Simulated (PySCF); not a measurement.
Intended: C3H8, charge +1, doublet, at a GFN2-xTB geometry (a state made from the parent by changing its charge; the spin is typed, not shown lowest), SVWN5/def2-SV(P) (PySCF).

Input for PySCF:
```python
from pyscf import gto, scf, dft

mol = gto.Mole()
mol.atom = '''
C 
C  1 1.488324
C  2 1.488324 1 118.242955
H  1 1.089122 2 111.860261 3 -166.424930
H  1 1.094940 4 111.365679 2 -126.525724
H  1 1.101507 4 105.869882 5 -111.228291
H  2 1.113216 1 108.969233 4 65.638277
H  2 1.113216 7 96.509166 1 114.873844
H  3 1.089122 2 111.860261 8 65.638277
H  3 1.094940 9 111.365679 2 -126.525724
H  3 1.101507 9 105.869882 10 -111.228291
'''
mol.basis = 'def2-sv(p)'
mol.charge = 1
mol.verbose = 3
mol.build()

mf = dft.UKS(mol)
mf.xc = 'lda,vwn'
mf.kernel()
```

What the program printed (banner, timings and long lists left out):

```
Traceback (most recent call last):
  File "input.py", line 20, in <module>
  File "site-packages/pyscf/gto/mole.py", line 2604, in build
  File "site-packages/pyscf/gto/mole.py", line 2392, in nelec
RuntimeError: Electron number 25 and spin 0 are not consistent
Note mol.spin = 2S = Nalpha - Nbeta, not 2S+1
```

Task: Find the mistake and give the fix.

Result: spin was left out for an open shell. The run stops with an error: `RuntimeError: Electron number 25 and spin 0 are not consistent`. Mend: spin=1.
```diff
 mol.charge = 1
+mol.spin = 1
 mol.build()
```
The mended run converges to -117.48362 Eh.
